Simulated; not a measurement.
Reactions of BBrClH$_{3}$Si (`Cl[SiH2]BBr`).

Calculated with an electronic-structure code (gas phase, PBE0-D4/def2-TZVP geometries, no zero-point term in ΔE). CCSD(T)/CBS adds triple-zeta CCSD(T) − MP2 to the extrapolated MP2 energy (def2 sets, frozen cores). This one scheme is used for every species. Functionals use def2-TZVPP. B3LYP here is the variant with VWN-RPA as its local correlation; programs differ in this. For Br outer-core shells are correlated without core-valence functions, which leaves a few kJ/mol of doubt a bond. Scalar relativity is left out up to krypton. One conformer a species, not always the lowest.

```csv
reaction,CCSD(T)/CBS(def2) (kcal/mol)
`Cl[SiH2]BBr` + HCl → `ClBBr` + `[SiH3]Cl`,?
`Cl[SiH2]BBr` + CH₄ → `CB[SiH2]Cl` + HBr,?
`Cl[SiH2]BBr` + CH₃OH → `COBBr` + `[SiH3]Cl`,-38.5
`Cl[SiH2]BBr` + H–F → `FB[SiH2]Cl` + HBr,-8.6
`Cl[SiH2]BBr` + `[SiH3]S` → `[SiH3]S[SiH2]Cl` + `BBr`,?
`Cl[SiH2]BBr` + CH₃NH₂ → `CNBBr` + `[SiH3]Cl`,-39.8
`Cl[SiH2]BBr` + H–F → `FBBr` + `[SiH3]Cl`,-36.4
`Cl[SiH2]BBr` + NH₃ → `NB[SiH2]Cl` + HBr,-13.0
`Cl[SiH2]BBr` + SiH₄ → `[SiH3]B[SiH2]Cl` + HBr,25.4
`Cl[SiH2]BBr` + `NC[SiH3]` → `[SiH3]CN[SiH2]Cl` + `BBr`,-19.9
```

Q: Fill in the missing values. (Estimate.)

A: Computed: `Cl[SiH2]BBr` + HCl → `ClBBr` + `[SiH3]Cl`: -24.5 kcal/mol; `Cl[SiH2]BBr` + CH₄ → `CB[SiH2]Cl` + HBr: +22.3 kcal/mol; `Cl[SiH2]BBr` + `[SiH3]S` → `[SiH3]S[SiH2]Cl` + `BBr`: -20.4 kcal/mol.

Largest T1 diagnostic: 0.012, for `FB[SiH2]Cl`.

Wall times of runs on species here (2 to 13 atoms): PBE0-D4/def2-TZVPP single point (23 runs), 0.15 to 6.5 s each; CCSD(T)/def2-TZVPP single point (23 runs), 0.25 s to 6.2 min each; PBE0-D4/def2-TZVP relaxation (23 runs), 0.65 s to 3.3 min each; PBE0-D4/def2-TZVP vibrational analysis (21 runs), 1.2 s to 5.2 min each. They ran on 2 to 4 threads of various AMD EPYC, Arm Neoverse and Intel Xeon processors (where recorded). Some hosts were shared, and the program was a development build.
